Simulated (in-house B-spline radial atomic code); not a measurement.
Ionisation energies along the 83-electron series, configuration [Xe] 4f14 5d10 5f3 6s2, as differences of self-consistent energies. NIST's values go from ground level to ground level; the uncertainty of those that are theory runs from under 0.1 % in few-electron ions to several per cent in heavy many-electron ones. Computed with an all-electron radial atomic-structure program (B-spline basis): non-relativistic Hartree-Fock, average of the configuration, point nuclei.

For ions that NIST doesn't list, the configuration is carried over from the isoelectronic series.

This level leaves out relativity, spin-orbit splitting included, which matters for heavy ions.

| ion | configuration after | ionisation energy (eV) | IE/(q+1)² (eV) | tabulated value (eV) | tabulated kind | computed minus tabulated (eV) |
| --- | --- | --- | --- | --- | --- | --- |
| Cf15+ | [Xe] 4f14 5d10 5f2 6s2 | 281.6 | 1.0998 | 286 | tabulated theory | -4.4 |
| Es16+ | [Xe] 4f14 5d10 5f2 6s2 | 312.7 | 1.0819 | 317 | tabulated theory | -4.3 |
| Fm17+ | [Xe] 4f14 5d10 5f2 6s2 | 345.0 | 1.0649 | 351 | tabulated theory | -6.0 |
| Md18+ | [Xe] 4f14 5d10 5f2 6s2 | 378.6 | 1.0488 | 386 | tabulated theory | -7.4 |
| No19+ | [Xe] 4f14 5d10 5f2 6s2 | 413.4 | 1.0336 | 422 | tabulated theory | -8.6 |
| Lr20+ | [Xe] 4f14 5d10 5f2 6s2 | ? | ? | ? | tabulated theory | ? |
| Rf21+ | [Xe] 4f14 5d10 5f2 6s2 | 486.7 | 1.0056 | - | - | - |
| Db22+ | [Xe] 4f14 5d10 5f2 6s2 | ? | ? | - | - | - |
| Sg23+ | [Xe] 4f14 5d10 5f2 6s2 | 564.8 | 0.98048 | - | - | - |
| Bh24+ | [Xe] 4f14 5d10 5f2 6s2 | 605.6 | 0.9689 | - | - | - |
| Hs25+ | [Xe] 4f14 5d10 5f2 6s2 | ? | ? | - | - | - |
| Mt26+ | [Xe] 4f14 5d10 5f2 6s2 | 690.7 | 0.94745 | - | - | - |

Problem. Fill in the row of Lr20+.

Solution. ionisation energy (eV): 449.5; IE/(q+1)² (eV): 1.0192; tabulated value (eV): 459; computed minus tabulated (eV): -9.5.

Problem. Fill in the row of Db22+.

Solution. ionisation energy (eV): 525.1; IE/(q+1)² (eV): 0.99269.

Problem. Fill in the row of Hs25+.

Solution. ionisation energy (eV): 647.5; IE/(q+1)² (eV): 0.9579.

Time and hardware: 24 timed runs behind this needed 0.08 to 0.14 s of wall time each (median 0.13 s), on one thread (processor not recorded).
